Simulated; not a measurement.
A set of 12 reactions (ligand exchange), with CCSD(T)/CBS values in kJ/mol:

```csv
reaction,ΔE
`FB[SeH]` + `OPO` → `OP(O)[SeH]` + `BF`,46.4
`C[SiH](F)[SiH2]S` + `BBO` → `BBO[SiH](C)F` + `[SiH3]S`,-119.5
`O=CB[SiH2]F` + `C[SiH2]N` → `C[SiH2]N[SiH2]F` + `BC=O`,-98.9
`[CH3][Ga]([CH3])[BH]Cl` + NH₃ → `NBCl` + `[CH3][GaH][CH3]`,-148.1
`N[CH]([SiH3])[GeH3]` + `[SiH3][SiH2]S` → `[SiH3][SiH2][S][GeH3]` + `NC[SiH3]`,-63.8
`C=[C](F)[InH2]` + `B[SiH](F)S` → `B[SiH](F)[S][InH2]` + `C=CF`,-160.8
`C=C[SiH](C)O[SiH3]` + `OC([SiH3])S` → `[SiH3]OC([SiH3])S` + `C=C[SiH](C)O`,7.5
`[BH2][AlH][SiH3]` + `C[SiH2]O` → `[BH2][AlH][O][SiH2]C` + SiH₄,-157.5
`C[CH2][SnH]([F])[Cl]` + CH₃SH → `C[S][SnH]([F])[Cl]` + `CC`,-71.8
`[CH3][AlH][AlH][F]` + CH₃SH → `C[S][AlH][F]` + `[CH3][AlH2]`,-107.7
`B[CH2][SnH2][F]` + `CC(=O)O` → `BOC(C)=O` + `[CH3][SnH2][F]`,-78.3
`PBSP` + `O[SiH2]O` → `O[SiH2]OP` + `PBS`,19.0
```

Gas-phase electronic energies from the program, PBE0-D4/def2-TZVP geometries. CCSD(T)/CBS is the MP2 limit (def2-TZVPP, def2-QZVPP) plus CCSD(T) − MP2 in def2-TZVPP, frozen cores. This one scheme is used for every species. Functionals use def2-TZVPP. def2 core potentials past Kr. For Ga, Ge, In, Se, Sn outer-core shells are correlated without core-valence functions, which leaves a few kJ/mol of doubt a bond. Scalar relativity is left out up to krypton. One conformer a species, not always the lowest. Close contacts that the SMILES don't draw, and that count in the energies: B···O 1.95 Å in `O=CB[SiH2]F`; S···B 2.08 Å in `B[SiH](F)S`; S···B 2.09 Å in `B[SiH](F)[S][InH2]`.

(1) Give the mean, mean absolute and largest difference (level minus CCSD(T)/CBS, kJ/mol) for: PBE-D4, PBE0-D4, ωB97X-V, B2PLYP, PBE, PBE0, HF/def2-TZVPP, SCS-MP2/def2-TZVPP, CCSD/def2-TZVPP, HF/def2-QZVPP, MP2/def2-QZVPP, SCS-MP2/def2-QZVPP, MP2/CBS(def2), CCSD/CBS(def2). (Best estimate.)

The largest T1 diagnostic in the set is 0.021, for `BC=O` (customary mark 0.02).

CCSD(T)/CBS is a level of theory with its own doubt, and the functionals carry their triple-zeta basis error, so these figures describe this set and don't rank the functionals.

Results:

(1) The calculation gave: 
```tsv
level	mean	mean absolute	largest
PBE-D4	8.7	12.1	28.3
PBE0-D4	5.3	8.5	19.9
ωB97X-V	0.8	4.3	17.7
B2PLYP	-1.7	4.7	18.2
PBE	9.5	12.3	29.8
PBE0	5.9	8.9	21.4
HF/def2-TZVPP	-9.0	15.2	-27.3
SCS-MP2/def2-TZVPP	-3.4	5.9	-14.3
CCSD/def2-TZVPP	0.4	4.9	12.5
HF/def2-QZVPP	-9.8	16.1	-29.5
MP2/def2-QZVPP	-3.8	4.7	-11.2
SCS-MP2/def2-QZVPP	-4.2	4.9	-14.5
MP2/CBS(def2)	-4.0	5.4	-12.4
CCSD/CBS(def2)	-0.7	2.2	-3.8
```

Wall-clock times of runs on species here (4 to 16 atoms): PBE-D4/def2-TZVPP single point (47 runs), 0.4 to 7 s each on 2 to 4 threads, plus one NVIDIA H100 GPU for one of the runs; wB97X-V/def2-TZVPP single point (47 runs), 0.9 to 22 s each on 2 to 4 threads, plus one NVIDIA H100 GPU for one of the runs; PBE0-D4/def2-TZVP relaxation (47 runs), 1.9 s to 5.3 min each on 2 to 4 threads, plus one NVIDIA H100 GPU for 2 of the runs; PBE0-D4/def2-TZVP vibrational analysis (39 runs), 2.1 s to 7.6 min each on 2 to 4 threads, plus one NVIDIA H100 GPU for one of the runs. They ran on various AMD EPYC, Arm Neoverse and Intel Xeon processors (where recorded). Some hosts and some GPUs were shared with other jobs. The program was a development build.
